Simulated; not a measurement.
`C[SiH]([AlH2])CF` + H₂ → `C[SiH2]CF` + `[AlH3]` at 298.15 K and 1 bar (hydrogenolysis of the Si–Al bond).

Program: an electronic-structure code. Geometries: PBE0-D4/def2-TZVP. ΔE: electronic, gas phase. CCSD(T)/CBS is the MP2 limit (def2-TZVPP, def2-QZVPP) plus CCSD(T) − MP2 in def2-TZVPP, frozen cores. This one scheme is used for every species. One conformer a species, not always the lowest.

```tsv
species	CCSD(T)/CBS energy (Eh)	H − E (kJ/mol)	S (J/(mol·K))
`C[SiH]([AlH2])CF`	-711.78064	259.7	394.6
H₂	-1.17544	35.1	130.4
`C[SiH2]CF`	-469.18360	238.0	326.1
`[AlH3]`	-243.78045	58.9	207.5
```

H − E and S are ideal-gas, rigid-rotor, harmonic terms from PBE0-D4/def2-TZVP, for one conformer and one mirror image of each species. For small species the MP2-based limit differs from directly extrapolated CCSD(T) by up to some mEh (0.8 for H₂); such offsets cancel only in part. 1 Eh = 2625.50 kJ/mol, R = 8.31446 J/(mol·K).

Question: By hand: ΔE, ΔH, ΔS and ΔG.

Answer: ΔE = (-469.18360) + (-243.78045) − (-711.78064) − (-1.17544) = -0.00797 Eh = -20.9 kJ/mol. Δ(H − E) = 238.0 + 58.9 − 259.7 − 35.1 = 2.1, so ΔH = -18.8 kJ/mol. ΔS = 326.1 + 207.5 − 394.6 − 130.4 = 8.6 J/(mol·K). ΔG = -18.8 − 298.15 × (8.6)/1000 = -21.4 kJ/mol.

Question: By hand: the equilibrium constant, and the temperature at which ΔG would vanish if ΔH and ΔS stayed fixed.

Answer: log₁₀ K = −ΔG/(RT ln 10) = 3.7. ΔH and −TΔS have one sign here, so there is no such temperature.

The number of gas molecules stays the same, so ΔS is small and ΔH decides. A doubt of 5 kJ/mol in ΔE shifts log₁₀ K by 0.9 here. Other conformers and mirror images would add mixing entropy, several J/(mol·K) or more a flexible species. These are equilibria of isolated gas molecules and say nothing of rates. Largest T1 diagnostic: 0.012 (customary marks: 0.02 for closed shells, 0.045 for open ones).

ΔS is within the doubt of such terms, so its sign, and with it that verdict, could turn.

Wall times of runs on species here (2 to 13 atoms): PBE0-D4/def2-TZVPP single point (4 runs), 0.05 to 3.8 s each; PBE0-D4/def2-TZVP relaxation (4 runs), 0.15 to 31 s each; MP2/def2-QZVPP single point (2 runs), 26 to 37 s each; CCSD(T)/def2-TZVPP single point (4 runs), 0.1 s to 8.8 min each. They ran on 2 to 4 threads of Arm Neoverse V1 or Arm Neoverse V2 (where recorded). Some hosts were shared, so the times are rough. The program was a development build.
